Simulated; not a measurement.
Reactions of C3H9B, SMILES `CB(C)C`.

Calculated with an electronic-structure code (gas phase, PBE0-D4/def2-TZVP geometries, no zero-point term in ΔE). CCSD(T)/CBS adds triple-zeta CCSD(T) − MP2 to the extrapolated MP2 energy (def2 sets, frozen cores). This one scheme is used for every species. For V outer-core shells are correlated without core-valence functions, which leaves a few kJ/mol of doubt a bond. Scalar relativity is left out up to krypton. One conformer a species, not always the lowest.

Task: Order these by ΔE at CCSD(T)/CBS, lowest first. (Best estimate.)
A. `CB(C)C` + `OC(O)=CCl` → `CC(Cl)=C(O)O` + `CBC`
B. `CB(C)C` + `[O]=[V]([OH])([OH])[F]` → `C[O][V](=[O])([OH])[F]` + `CBC`
C. `CB(C)C` + `NC(O)(O)F` → `COC(N)(O)F` + `CBC`
D. `CB(C)C` + `N[SiH3]` → `CB(C)N[SiH3]` + CH₄
E. `CB(C)C` + `BO[SiH2]S` → `BO[SiH2]SC` + `CBC`
F. `CB(C)C` + `O=CO` → `CB(C)OC=O` + CH₄
G. `CB(C)C` + H₂ → `CBC` + CH₄

Result: D (-131.3 kJ/mol), F (-112.0 kJ/mol), G (-18.4 kJ/mol), A (+53.3 kJ/mol), E (+61.3 kJ/mol), B (+87.6 kJ/mol), C (+96.2 kJ/mol).

Largest T1 diagnostic: 0.032, for `[O]=[V]([OH])([OH])[F]`, so its coupled-cluster energy is less sure.

Wall times of runs on species here: PBE0-D4/def2-TZVP vibrational analysis (14 runs), 0.15 s to 4.8 min each. They ran on 2 to 4 threads of various AMD EPYC, Arm Neoverse and Intel Xeon processors (where recorded), plus one NVIDIA H100 GPU for one of the runs. Some shared hosts and GPUs; development build.
